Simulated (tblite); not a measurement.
C3H5B.
Structure used (GFN2-xTB), in Å, numbered top down from 1:
```xyz
9
C3H5B angstrom
C      2.2525   -0.6774   -0.2590
C      1.2374   -0.0383   -0.1332
B     -0.0320    0.7528    0.0253
C     -1.4020   -0.0160    0.1247
H      3.1412   -1.2303   -0.3677
H      0.0300    1.9223    0.0862
H     -1.5000   -0.7680   -0.6573
H     -2.2769    0.6279    0.0901
H     -1.4367   -0.5670    1.0656
```

Level: GFN2-xTB in tblite, geometry and Hessian alike; calculated harmonic values, unscaled, isolated species. Errors from tens to a few hundred cm⁻¹ against measured bands are possible. Modes of hydrogen on boron can be 10 to 20 % off. The optimisation stopped once no atom felt more than 0.01 eV/Å.

Lowest wavenumbers of the output (negative numbers stand for imaginary wavenumbers):
```
mode    cm-1
  1     -63.9
  2     160.7
  3     249.4
  4     418.1
  5     551.8
  6     654.1
  7     695.2
  8     808.5
  9     844.2
 10     933.4
```

Question: Is this structure a minimum?

Answer: No. 1 mode is imaginary beyond 20i (64i cm⁻¹), so at this level the point lies at or near a first-order saddle.

Question: Which atoms move in the imaginary mode?

Answer: 64i: H9 (methyl hydrogen) 32 %, H8 (methyl hydrogen) 27 %, H7 (methyl hydrogen) 26 %. These are shares of the mass-weighted motion.

Question: What is the remedy?

Answer: Step along that mode in both directions, optimise again with tighter thresholds and repeat the frequencies. The zero-point energy of this point (41.5 kcal/mol) counts the 20 real modes alone, and thermal corrections from it aren't those of a minimum.

Run time: the GFN2-xTB harmonic vibrations run behind this (9 atoms in its input) took 0.08 s of wall time on one thread of Arm Neoverse V2, with a peak memory of 0.18 GiB. The host was shared with other jobs.
